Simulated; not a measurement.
A made-up structure of CH₅B₂F, closed shell:

```csv
atom,x (Å),y (Å),z (Å)
B1,-0.3014,1.1895,-0.4724
C2,0.5314,0.1373,0.3021
B3,-0.1766,-1.2476,0.2119
F4,-0.7173,-1.7853,1.2954
H5,-0.4549,1.0778,-1.6548
H6,-0.8220,2.1077,0.0906
H7,1.4440,-0.0176,-0.2962
H8,-0.0241,0.9858,0.6249
H9,-0.2730,-1.8725,-0.8070
```

It is relaxed with PBE-D4/def2-SVP and then PBE0-D4/def2-TZVP. Atoms count as bonded within 1.22 times the sum of their covalent radii (H–H: 0.88 Å). The end point is not checked to be a true minimum.

Question: Does its bonding change? (Judge from chemistry; the calculation decides.)

Answer: The calculation gives: Yes. Formed: none; broken: B1–H8.

Where it ends: The first stage lowers the energy by 3.62 eV in 19 steps. It ends as CH₅B₂F ([BH2][CH2][BH][F]):
B1  (-0.436, 1.208, -0.625)
C2  (0.421, 0.247, 0.237)
B3  (-0.202, -1.180, 0.192)
F4  (-0.759, -1.693, 1.279)
H5  (-0.530, 1.028, -1.805)
H6  (-1.032, 2.121, -0.133)
H7  (1.366, 0.117, -0.314)
H8  (0.598, 0.586, 1.259)
H9  (-0.219, -1.860, -0.795)
(Å)

Labels in which every atom is bracketed show which atoms are joined, not bond orders.

For scale, one of the runs: PBE0-D4/def2-TZVP relaxation, 154 basis functions, launched by `dft run in.yaml --threads 2 --pin off --events-out ev --progress --plain --max-ram 4352MiB`. Hardware: 2 CPU threads of an Arm Neoverse V2, shared host. Wall time about 26 s.
